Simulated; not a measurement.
C2H5AlO can be A, `[CH3][AlH][CH]=O`, or B, `[OH][Al]1[CH2][CH2]1`.

Program: an electronic-structure code. Geometries: PBE0-D4/def2-TZVP. ΔE: electronic, gas phase. CCSD(T)/CBS is the MP2 limit (def2-TZVPP, def2-QZVPP) plus CCSD(T) − MP2 in def2-TZVPP, frozen cores. Functionals use def2-TZVPP. B3LYP here is the variant with VWN-RPA as its local correlation; programs differ in this. Each species was taken in one conformer, which may not be the lowest.

Question: Which isomer does CCSD(T)/CBS put lower? Give the gap. (An estimate is asked.)

Answer: The calculation gave: B, by 87.5 kJ/mol.

Question: Give E(B) − E(A) in kJ/mol with MP2/def2-TZVPP, B3LYP, HF/def2-TZVPP, PBE0-D4, LDA (SPW92), CCSD(T)/def2-TZVPP, B3LYP-D4. (Best estimate.)

Answer: Computed: MP2/def2-TZVPP -99.9, B3LYP -69.2, HF/def2-TZVPP -49.4, PBE0-D4 -87.6, LDA (SPW92) -111.4, CCSD(T)/def2-TZVPP -82.3, B3LYP-D4 -69.4. None reverses the order clearly.

Question: Does the order hold for the free energy at 298.15 K (harmonic terms from PBE0-D4)? (An estimate is asked.)

Answer: the program gave: Yes: G(B) − G(A) = -63.2 kJ/mol, for one conformer each. Modes under 60 cm⁻¹, often nearly free rotors, make the harmonic entropy too high.

Largest T1 diagnostic: 0.014.

In def2-TZVPP, CCSD(T) changes the Hartree–Fock value by −32.9 kJ/mol (the triples alone add −0.7 kJ/mol) and MP2 changes it by −50.5 kJ/mol. At CCSD(T), def2-SVP lies +35.0 kJ/mol from the extrapolated value and def2-TZVPP +5.2 kJ/mol.

Wall-clock times of runs on species here (9 atoms): CCSD(T)/def2-SVP single point (2 runs), 1.4 to 2.8 s each; B3LYP-D4/def2-TZVPP single point (2 runs), 1.9 to 4.5 s each; PBE0-D4/def2-TZVP relaxation (2 runs), 12 to 34 s each; PBE0-D4/def2-TZVP vibrational analysis (2 runs), 52 s to 2.2 min each. They ran on 2 threads of AMD EPYC 9R45 or Arm Neoverse V1. The hosts were shared, and the program was a development build.
